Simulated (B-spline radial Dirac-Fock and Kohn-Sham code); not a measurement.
# Scattering functions of Pa⁴⁺

System: the Pa⁴⁺ ion in the configuration [Rn] 5f1, inside a Watson sphere of charge -4 and radius 1.8 Å (a model of the Madelung potential; inside it an electron's potential energy is raised by 32.0 eV).

These are calculated numbers from a B-spline atomic structure program; the model is Dirac-Fock orbitals of the configuration average with a finite nucleus. f₀ is the Fourier transform of the spherical electron density, S the Waller-Hartree incoherent function, and s = sin θ/λ. The electron scattering factor follows from the Mott-Bethe formula f_e = 0.023934 Å⁻¹·(Z − f₀)/s².

| s (Å⁻¹) | f₀ | S | f_e (Å) |
| --- | --- | --- | --- |
| 0 | 87.000 | 0.000 | – |
| 0.05 | 86.134 | 0.867 | 46.584 |
| 0.1 | 83.710 | 3.087 | 17.448 |
| 0.15 | 80.173 | 5.905 | 11.517 |
| 0.2 | 76.061 | 8.804 | 8.939 |
| 0.25 | 71.838 | 11.626 | 7.338 |
| 0.3 | 67.806 | 14.330 | 6.168 |
| 0.35 | 64.097 | 16.857 | 5.256 |
| 0.4 | 60.730 | 19.159 | 4.528 |
| 0.45 | 57.662 | 21.254 | 3.940 |
| 0.5 | 54.838 | 23.206 | 3.462 |
| 0.6 | 49.753 | 26.895 | 2.742 |
| 0.7 | 45.279 | 30.395 | 2.233 |
| 0.8 | 41.355 | 33.666 | 1.857 |
| 0.9 | 37.932 | 36.674 | 1.568 |
| 1 | 34.933 | 39.402 | 1.342 |
| 1.1 | 32.273 | 41.836 | 1.162 |
| 1.2 | 29.879 | 43.998 | 1.016 |
| 1.4 | 25.710 | 47.702 | 0.797 |
| 1.6 | 22.266 | 50.906 | 0.643 |
| 1.8 | 19.521 | 53.818 | 0.528 |
| 2 | 17.424 | 56.508 | 0.440 |
| 2.5 | 14.176 | 62.368 | 0.294 |
| 3 | 12.140 | 66.904 | 0.210 |
| 3.5 | 10.313 | 70.226 | 0.158 |
| 4 | 8.633 | 72.705 | 0.123 |
| 5 | 6.242 | 76.256 | 0.081 |
| 6 | 5.055 | 78.726 | 0.057 |

f₀ starts at the number of electrons, 87, and has fallen to half at s ≈ 0.75 Å⁻¹. The sum of ⟨r²⟩ over the electrons is 47.83 bohr². For an ion f_e diverges as s goes to zero, because of the net charge.
